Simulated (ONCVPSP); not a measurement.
Building the ONCV potential for Cm (Z = 96) (BLYP, fully relativistic).

The input file (ONCVPSP 4.0.1):

```
# ATOM AND REFERENCE CONFIGURATION
# atsym  z   nc   nv     iexc    psfile
  Cm 96.00   15    3  -106131      upf
#
#   n    l    f
    1    0    2.00
    2    0    2.00
    2    1    6.00
    3    0    2.00
    3    1    6.00
    3    2   10.00
    4    0    2.00
    4    1    6.00
    4    2   10.00
    4    3   14.00
    5    0    2.00
    5    1    6.00
    5    2   10.00
    6    0    2.00
    6    1    6.00
    5    3    7.00
    6    2    1.00
    7    0    1.00
#
# PSEUDOPOTENTIAL AND OPTIMIZATION
# lmax
    3
#
#   l,   rc,      ep,       ncon, nbas, qcut
    0    2.60    0.00    3    7    2.40
    1    3.10    0.04    4    8    2.80
    2    4.00    0.00    4    8    4.60
    3    1.40    0.00    4    8   12.40
#
# LOCAL POTENTIAL
# lloc, lpopt,  rc(5),   dvloc0
    3    5    1.40    0.00
#
# VANDERBILT-KLEINMAN-BYLANDER PROJECTORs
# l, nproj, debl
    0    2    1.10
    1    2    3.50
    2    3    1.40
    3    0    3.30
#
# MODEL CORE CHARGE
# icmod, fcfact, rcfact
    3    4.50    1.15
#
# LOG DERIVATIVE ANALYSIS
# epsh1, epsh2, depsh
   -2.00    5.00    0.02
#
# OUTPUT GRID
# rlmax, drl
    6.00    0.01
#
# TEST CONFIGURATIONS
# ncnf
    4
# nvcnf
#   n    l    f
    3
    5    3    7.00
    6    2    1.00
    7    0    2.00
#
    3
    5    3    7.00
    6    2    1.00
    7    0    0.00
#
    3
    5    3    7.00
    6    2    0.00
    7    0    0.00
#
    3
    5    3    6.00
    6    2    0.00
    7    0    0.00
#
```

Command:

```bash
oncvpspr.x < Cm.dat > Cm.out
```

Output (shortened: citation, most of the input echo, consistency checks and plot data are left out):

```
ONCVPSP  (Optimized Norm-Conservinng Vanderbilt PSeudopotential)
relativistic version 4.0.1

#   n    l    f        energy (Ha)
    1    0    2.00    -4.7281441D+03
    2    0    2.00    -8.9781239D+02
    2    1    6.00    -6.9216085D+02    -8.6656359D+02
    3    0    2.00    -2.2996194D+02
    3    1    6.00    -1.7518429D+02    -2.1582425D+02
    3    2   10.00    -1.4528285D+02    -1.5331262D+02
    4    0    2.00    -6.0298297D+01
    4    1    6.00    -4.3039021D+01    -5.3862729D+01
    4    2   10.00    -3.0996116D+01    -3.2954204D+01
    4    3   14.00    -1.7187432D+01    -1.7716101D+01
    5    0    2.00    -1.3915473D+01
    5    1    6.00    -8.6396861D+00    -1.1339182D+01
    5    2   10.00    -4.4893394D+00    -4.8920133D+00
    6    0    2.00    -2.2772656D+00
    6    1    6.00    -1.0789363D+00    -1.5163028D+00
    5    3    7.00    -4.4831205D-01    -4.9965797D-01
    6    2    1.00    -2.7569312D-01    -3.0084418D-01
    7    0    1.00    -3.6367797D-01

Reference configufation results
  iterations    36
  all-electron total energy (Ha)   -3.13675112D+04

Begin loop to  construct optimized pseudo wave functions
and semi-local pseudopoentials for all angular momenta

   Wellstate for l =  0  n =  8 kap= -1
     eigenvalue =   0.7363
     asymptotic potential =   1.2363
     half-point radius =  4.1780

Calculating optimized projector #   1

 for l=   0

    Fraction of norm inside rc  0.196323
    Optimizing pswf for qcut=   2.41 a_B^-1,  ecut=   2.90 Ha
    Residual kinetic energy error=  6.22D-04 Ha
 ERROR pspot:  first pseudo wave function has node,          program will stop
 ERROR pspot: try changing psp parameters for this l
```

The run stopped because the optimised pseudo-wave of the first projector has a node, so the radial equation cannot be inverted for a potential.

The run took about 0.92 s on one core of a shared server CPU.
